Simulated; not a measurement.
Reactions of `BO[SiH]([SiH3])Cl`.

Computed with an electronic-structure code on PBE0-D4/def2-TZVP structures; ΔE is electronic, products minus reactants. CCSD(T)/CBS adds triple-zeta CCSD(T) − MP2 to the extrapolated MP2 energy (def2 sets, frozen cores). This one scheme is used for every species. Functionals use def2-TZVPP. One conformer a species, not always the lowest.

```
                                                               reaction  PBE0-D4 (kcal/mol)  MP2/CBS(def2) (kcal/mol)  r2SCAN-D4 (kcal/mol)
      `BO[SiH]([SiH3])Cl` + `C=C(N)O` → `BOC(=C)N` + `O[SiH]([SiH3])Cl`                 1.8                       2.1                   1.7
                     `BO[SiH]([SiH3])Cl` + H₂ → `[SiH3][SiH2]Cl` + `BO`                14.4                      18.4                  16.7
                   `BO[SiH]([SiH3])Cl` + NH₃ → `BO[SiH](N)[SiH3]` + HCl                 9.8                      10.4                   9.8
`BO[SiH]([SiH3])Cl` + `CN[SiH2]F` → `BN(C)[SiH2]F` + `O[SiH]([SiH3])Cl`                -1.3                      -1.5                  -1.1
          `BO[SiH]([SiH3])Cl` + `BNCC` → `BN(B)CC` + `O[SiH]([SiH3])Cl`                 8.2                       6.9                   8.7
                  `BO[SiH]([SiH3])Cl` + H₂O → `O[SiH]([SiH3])Cl` + `BO`                -2.9                      -1.5                  -3.2
            `BO[SiH]([SiH3])Cl` + `CNC` → `BN(C)C` + `O[SiH]([SiH3])Cl`                -7.8                      -7.9                  -7.6
               `BO[SiH]([SiH3])Cl` + CH₃OH → `CO[SiH]([SiH3])Cl` + `BO`                -4.0                      -3.8                  -4.2
                           `BO[SiH]([SiH3])Cl` → `BO[SiH3]` + `[SiH]Cl`                52.7                      51.5                  53.3
                   `BO[SiH]([SiH3])Cl` + H₂O → `BO[SiH](O)[SiH3]` + HCl                 0.9                       1.3                  -0.3
```

**Question.** Give the CCSD(T)/CBS values in the same order. (Best estimate.)

**Answer.** The program gave: 1.8, 16.7, 9.6, -1.0, 7.8, -1.6, -7.3, -3.6, 48.5, 0.2 kcal/mol.

Largest T1 diagnostic: 0.014, for `BOC(=C)N`.

Wall-clock times of runs on species here (2 to 14 atoms): PBE0-D4/def2-TZVPP single point (22 runs), 0.05 to 6 s each on 2 to 4 threads; r2SCAN-D4/def2-TZVPP single point (22 runs), 0.2 to 10 s each on 2 to 4 threads; PBE0-D4/def2-TZVP relaxation (22 runs), 0.15 to 59 s each on 2 to 4 threads; CCSD(T)/def2-TZVPP single point (22 runs), 0.1 s to 4.7 min each on 2 to 4 threads, plus one NVIDIA H100 GPU for one of the runs; PBE0-D4/def2-TZVP vibrational analysis (17 runs), 0.15 s to 5 min each on 2 to 4 threads. They ran on various AMD EPYC and Arm Neoverse processors (where recorded). Some hosts and some GPUs were shared, and the program was a development build.
